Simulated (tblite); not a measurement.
Parent: `[SiH3:1][CH2:2][C@H:3]1[CH2:4][SiH2:5][SiH2:6]1` with Si1–C2–C3–C4 174°, C2–C3–C4–Si5 143°, C3–C4–Si5–Si6 -14°, C4–Si5–Si6–C3 11°, C2–C3–Si6–Si5 -137°, C3H12Si3.

Computed geometry: GFN2-xTB, gas phase. One conformer each, not checked by frequencies here.

| coordinate of the parent | value |
| --- | --- |
| Si1–C2 | 1.898 Å |
| C2–C3 | 1.524 Å |
| C3–C4 | 1.552 Å |
| C4–Si5 | 1.922 Å |
| Si5–Si6 | 2.324 Å |
| C3–Si6 | 1.934 Å |
| Si1–C2–C3 | 114.1° |
| C2–C3–C4 | 113.1° |
| C2–C3–Si6 | 118.4° |
| C4–C3–Si6 | 100.3° |
| C3–C4–Si5 | 100.9° |
| C4–Si5–Si6 | 77.9° |
| C3–Si6–Si5 | 77.7° |

How does the shared frame change in `[F:1][CH:2]([F:3])[Si@@H:4]1[CH2:5][C@H:6]([CH2:7][SiH3:8])[SiH2:9]1` with F1–C2–Si4–C5 -179°, C5–C6–C7–Si8 61°, C2–Si4–C5–C6 -131°, Si4–C5–C6–C7 145°, C5–C6–Si9–Si4 -15°, C2–Si4–Si9–C6 120°, C4H12F2Si3? Atoms pair as Si1 = Si8, C2 = C7, C3 = C6, C4 = C5, Si5 = Si4, Si6 = Si9 (parent first).

```tsv
parent	relative	value in the relative	change
Si1–C2	Si8–C7	1.905 Å	+0.007
C2–C3	C7–C6	1.524 Å	0.000
C3–C4	C6–C5	1.549 Å	-0.003
C4–Si5	C5–Si4	1.922 Å	0.000
Si5–Si6	Si4–Si9	2.328 Å	+0.004
C3–Si6	C6–Si9	1.942 Å	+0.008
Si1–C2–C3	Si8–C7–C6	113.8°	-0.3
C2–C3–C4	C7–C6–C5	113.6°	+0.5
C2–C3–Si6	C7–C6–Si9	117.6°	-0.8
C4–C3–Si6	C5–C6–Si9	100.8°	+0.5
C3–C4–Si5	C6–C5–Si4	100.1°	-0.8
C4–Si5–Si6	C5–Si4–Si9	78.3°	+0.4
C3–Si6–Si5	C6–Si9–Si4	76.9°	-0.8
```

Of the parent's bonds, Si1–C2 and C3–Si6 change most and about equally (+0.007 to +0.008 Å). Bonds of the relative outside the shared frame: F1–C2 1.364, C2–F3 1.365, C2–Si4 1.945 Å. Point group C1 → C1.

How does the shared frame change in `[O:1]=[CH:2][Si@@H:3]1[CH2:4][C@@H:5]([CH2:6][SiH3:7])[SiH2:8]1` with O1–C2–Si3–C4 -152°, C4–C5–C6–Si7 -61°, C2–Si3–C4–C5 -96°, Si3–C4–C5–C6 -143°, C4–C5–Si8–Si3 14°, C2–Si3–Si8–C5 97°, C4H12OSi3? Atoms pair as Si1 = Si7, C2 = C6, C3 = C5, C4 = C4, Si5 = Si3, Si6 = Si8 (parent first).

```csv
parent,relative,value in the relative,change
Si1–C2,Si7–C6,1.905 Å,+0.007
C2–C3,C6–C5,1.524 Å,0.000
C3–C4,C5–C4,1.549 Å,-0.003
C4–Si5,C4–Si3,1.927 Å,+0.005
Si5–Si6,Si3–Si8,2.339 Å,+0.015
C3–Si6,C5–Si8,1.938 Å,+0.004
Si1–C2–C3,Si7–C6–C5,113.6°,-0.5
C2–C3–C4,C6–C5–C4,113.5°,+0.4
C2–C3–Si6,C6–C5–Si8,117.5°,-0.9
C4–C3–Si6,C4–C5–Si8,100.6°,+0.3
C3–C4–Si5,C5–C4–Si3,101.0°,+0.1
C4–Si5–Si6,C4–Si3–Si8,77.7°,-0.2
C3–Si6–Si5,C5–Si8–Si3,77.4°,-0.3
```

Of the parent's bonds, Si5–Si6 changes most (+0.015 Å). Bonds of the relative outside the shared frame: O1=C2 1.206, C2–Si3 1.910 Å. Point group C1 → C1.

How does the shared frame change in `[NH2:1][Si@@H:2]1[CH2:3][C@@H:4]([CH2:5][SiH3:6])[SiH2:7]1` with H–N1–Si2–C3 58° and -81°, C3–C4–C5–Si6 -61°, N1–Si2–C3–C4 -99°, Si2–C3–C4–C5 -141°, C3–C4–Si7–Si2 12°, N1–Si2–Si7–C4 108°, C3H13NSi3? Atoms pair as Si1 = Si6, C2 = C5, C3 = C4, C4 = C3, Si5 = Si2, Si6 = Si7 (parent first).

| parent | relative | value in the relative | change |
| --- | --- | --- | --- |
| Si1–C2 | Si6–C5 | 1.902 Å | +0.004 |
| C2–C3 | C5–C4 | 1.525 Å | +0.001 |
| C3–C4 | C4–C3 | 1.549 Å | -0.003 |
| C4–Si5 | C3–Si2 | 1.935 Å | +0.013 |
| Si5–Si6 | Si2–Si7 | 2.318 Å | -0.006 |
| C3–Si6 | C4–Si7 | 1.939 Å | +0.005 |
| Si1–C2–C3 | Si6–C5–C4 | 113.9° | -0.2 |
| C2–C3–C4 | C5–C4–C3 | 113.8° | +0.7 |
| C2–C3–Si6 | C5–C4–Si7 | 117.2° | -1.2 |
| C4–C3–Si6 | C3–C4–Si7 | 100.5° | +0.2 |
| C3–C4–Si5 | C4–C3–Si2 | 100.8° | -0.1 |
| C4–Si5–Si6 | C3–Si2–Si7 | 78.0° | +0.1 |
| C3–Si6–Si5 | C4–Si7–Si2 | 78.0° | +0.3 |

Of the parent's bonds, C4–Si5 changes most (+0.013 Å). Bonds of the relative outside the shared frame: N1–Si2 1.730 Å. Point group C1 → C1.

Cost: 4 timed runs behind this (GFN2-xTB geometry optimisation; inputs of 18 to 21 atoms) took 0.91 to 4.7 s of wall time each, on one thread of Intel Xeon Platinum 8488C or Intel Xeon at 2.5 GHz. The hosts were shared with other jobs.
